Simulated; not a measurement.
All-electron atom: the uranium ion U3+ in [Rn] 5f3. Calculated with a radial shooting solver on a logarithmic mesh with Libxc functionals: Dirac Kohn-Sham, PBE, spin-unpolarised, spherical densities, point nucleus; open shells fill j = l - 1/2 first.

Radial electron density D(r) = 4 pi r^2 rho(r):

| r (bohr) | D(r) (e/bohr) |
|---|---|
| 0.001356 | 34.25 |
| 0.001853 | 49.57 |
| 0.002511 | 68.82 |
| 0.003403 | 91.54 |
| 0.004611 | 115.0 |
| 0.00625 | 134.1 |
| 0.00847 | 142.7 |
| 0.01157 | 137.7 |
| 0.01568 | 127.0 |
| 0.02125 | 128.4 |
| 0.02881 | 152.3 |
| 0.03904 | 176.8 |
| 0.05291 | 166.8 |
| 0.07228 | 143.8 |
| 0.09796 | 162.0 |
| 0.1328 | 166.3 |
| 0.1799 | 116.3 |
| 0.2439 | 114.3 |
| 0.3305 | 117.2 |
| 0.4479 | 64.04 |
| 0.6119 | 40.34 |
| 0.8293 | 30.93 |
| 1.124 | 16.72 |
| 1.523 | 10.03 |
| 2.064 | 4.728 |
| 2.798 | 1.093 |
| 3.822 | 0.09797 |
| 5.18 | 0.003261 |

D(r) has 4 maxima, at r = 0.00882, 0.0420, 0.118, 0.291 bohr, and minima at 0.0181, 0.0740, 0.209 bohr, inside which lie 2.08, 10.87, 30.25 electrons.

Run time: the run behind this took 0.31 s of wall time on one thread (processor not recorded).
